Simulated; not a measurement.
def2 core potentials replace the inner electrons of Sn.

Cartesian coordinates (Å):
```xyz
53

Sn     3.0185    -0.0109    -0.4700
Sn     1.4048     2.8175    -0.0421
Sn    -1.8581     2.8254    -0.4677
Sn    -3.4970     0.0090    -0.0211
Sn    -1.8759    -2.8197    -0.4520
Sn     1.3873    -2.8276    -0.0225
O      2.3577     1.3268     1.0535
O     -0.3647     2.9038     1.0555
O     -2.6620     1.5779     1.0655
O     -2.6731    -1.5590     1.0749
O     -0.3849    -2.8972     1.0712
O      2.3491    -1.3328     1.0599
Sn     1.7591     0.0008     2.6613
Sn    -1.1997     1.7134     2.6449
Sn    -1.2102    -1.6951     2.6548
O     -0.2131     0.0035     1.8420
O      0.7038     1.6269     3.6398
O     -2.0705     0.0155     3.6518
O      0.7092    -1.6384     3.6214
O      2.2037     1.5603    -1.5721
O     -0.0892     2.8929    -1.5664
O     -2.8210     1.3293    -1.5552
O     -2.8294    -1.3237    -1.5477
O     -0.1062    -2.9038    -1.5486
O      2.1941    -1.5846    -1.5616
Sn     0.7434     1.6929    -3.1480
Sn    -2.2166    -0.0037    -3.1350
Sn     0.7336    -1.7186    -3.1366
O     -0.2452    -0.0070    -2.3259
O     -1.1775     1.6060    -4.1242
O     -1.1867    -1.6253    -4.1142
O      1.6068    -0.0183    -4.1362
H      4.7218    -0.0157    -0.6178
H      2.2555     4.2948     0.0824
H     -2.7072     4.3016    -0.6081
H     -5.1994     0.0156     0.1271
H     -2.7344    -4.2912    -0.5852
H      2.2302    -4.3084     0.1112
H     -1.9225     2.9540     3.5866
H     -1.9411    -2.9213     3.6089
H      1.0548     2.2760     4.2786
H     -2.8478     0.0209     4.2431
H      0.9974    -2.1803     4.3802
H      1.4554     2.9213    -4.1125
H     -3.6426    -0.0020    -4.0900
H      1.4381    -2.9560    -4.0950
H     -1.5274     2.2118    -4.8053
H     -1.5412    -2.2348    -4.7897
H      2.3345    -0.0224    -4.7873
C      3.5510    -0.0002     3.8402
H      4.1081    -0.9284     3.6171
H      3.2788     0.0430     4.9110
H      4.1473     0.8858     3.5551
```
Charge +2, spin multiplicity 1.

Q: Give the vertical electron affinity (Delta-SCF), LUMO and total energy at the level PBE0-D3(BJ)/def2-SVP // PBE-D3(BJ)/def2-SVP.

A: 
The vertical electron affinity (Delta-SCF) is 6.42 eV. The LUMO comes out as -7.45 eV and the total energy comes out as -4123.8966 Ha.
